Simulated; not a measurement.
Reactions of C2H3ClGaN (`[CH3][Ga]([Cl])[C]#N`).

Gas-phase electronic energies from the program, PBE0-D4/def2-TZVP geometries. CBS: MP2 limit from def2 TZ/QZ plus the TZ coupled-cluster correction, frozen cores. This one scheme is used for every species. Functionals use def2-TZVPP. For Ga outer-core shells are correlated without core-valence functions, which leaves a few kJ/mol of doubt a bond. Scalar relativity is left out up to krypton. Each species was taken in one conformer, which may not be the lowest. Close contacts that the SMILES don't draw, and that count in the energies: O···B 1.68 Å in `BCO`.

| reaction | PBE-D4 (eV) | MP2/CBS(def2) (eV) |
| --- | --- | --- |
| `[CH3][Ga]([Cl])[C]#N` + `OC1(O)BC1` → `COC1(O)BC1` + `N#[C][GaH][Cl]` | 0.91 | 1.03 |
| `[CH3][Ga]([Cl])[C]#N` + `BCO` → `BCOC#N` + `[CH3][GaH][Cl]` | 1.04 | 1.33 |
| `[CH3][Ga]([Cl])[C]#N` + `[CH3][AlH][SH]` → `[CH3][AlH][S]C` + `N#[C][GaH][Cl]` | 0.67 | 0.76 |
| `[CH3][Ga]([Cl])[C]#N` + `C=N` → `C=NC#N` + `[CH3][GaH][Cl]` | 0.63 | 0.97 |

Q: Give the CCSD(T)/CBS values in the same order. (Estimate.)

A: Computed: 0.96, 1.25, 0.74, 0.96 eV.

Largest T1 diagnostic: 0.016, for `C=NC#N`.

Wall times of runs on species here (5 to 13 atoms): PBE-D4/def2-TZVPP single point (11 runs), 1.2 to 3.5 s each; PBE0-D4/def2-TZVP vibrational analysis (10 runs), 11 s to 4.1 min each. They ran on 2 to 4 threads of Arm Neoverse V1 or Arm Neoverse V2 (where recorded). Some hosts were shared, so the times are rough. The program was a development build.
